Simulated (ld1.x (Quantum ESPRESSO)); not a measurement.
# How hard is this nickel TM semilocal potential?

Ni (Z = 28), norm-conserving Troullier–Martins (semilocal form), made with ld1.x (Quantum ESPRESSO) 7.5 (LDA (PZ), scalar-relativistic). Core [Ne], reference 3s2 3p6 3d8 4s2 4p0. Waves: 3s (bound): rc 1.25 bohr; 3d (bound): rc 1.55 bohr; 3p (bound): rc 0.75 bohr. Local part: the p channel. Core correction: a·sin(br)/r model core, default radius (core density twice the valence density).

Occupied shells without a wave of their own: 4s. They enter only through the test configuration that unscreens the potential, and ld1.x also counts them in the model core charge.

The pseudo-atom Hamiltonian at the reference potential is diagonalised in spherical Bessel functions j_l(qr) that vanish at 20 bohr, with q² up to the cutoff. All-electron valence levels (Ry): 3s -8.1215, 4s -0.4311, 3d -0.6716, 3p -5.2373, 4p -0.0986.

Question: How do the lowest levels (Ry) of each channel move with the cutoff, and are there ghosts?

Answer:

```json
{"cutoff (Ry)": "8", "s #1": "-6.9484", "s #2": "-0.3120", "s #3": "0.0175", "d #1": "0.0328", "d #2": "0.1391", "p #1": "-1.4696", "p #2": "-0.0030", "Σ f·Δε (mRy)": "30991.7"}
{"cutoff (Ry)": "25", "s #1": "-8.0870", "s #2": "-0.4983", "s #3": "0.0018", "d #1": "0.0325", "d #2": "0.1357", "p #1": "-4.2019", "p #2": "-0.0668", "Σ f·Δε (mRy)": "11946.4"}
{"cutoff (Ry)": "50", "s #1": "-8.1124", "s #2": "-0.5123", "s #3": "0.0006", "d #1": "-0.2168", "d #2": "0.0345", "p #1": "-5.1534", "p #2": "-0.0956", "Σ f·Δε (mRy)": "4164.1"}
{"cutoff (Ry)": "100", "s #1": "-8.1207", "s #2": "-0.5137", "s #3": "0.0005", "d #1": "-0.6681", "d #2": "0.0336", "p #1": "-5.2209", "p #2": "-0.0986", "Σ f·Δε (mRy)": "129.5"}
{"cutoff (Ry)": "180", "s #1": "-8.1214", "s #2": "-0.5137", "s #3": "0.0005", "d #1": "-0.6715", "d #2": "0.0336", "p #1": "-5.2366", "p #2": "-0.0990", "Σ f·Δε (mRy)": "6.3"}
{"cutoff (Ry)": "400", "s #1": "-8.1215", "s #2": "-0.5137", "s #3": "0.0005", "d #1": "-0.6716", "d #2": "0.0336", "p #1": "-5.2374", "p #2": "-0.0990", "Σ f·Δε (mRy)": "0.0"}
```

Result: no extra level below or beside the all-electron valence levels (s, d, p tested); the semilocal form is local in each channel, so this says nothing of the separable form that plane-wave codes build from it; 10 mRy is reached at 180 Ry and 1 mRy at over 300 Ry.

The potential misses its own reference levels by up to 1.1 eV, so it is not fit for use. ld1.x takes every shell without a wave as core, so the model core holds the 4s electrons as well and exchange and correlation see them twice. This cancels in the reference configuration, but the file is broken for other ones, and its errors say nothing about a proper core correction. Its largest configuration-test error is -9071 meV.

The calculation behind this needed 3.1 s on one thread (processor not recorded).
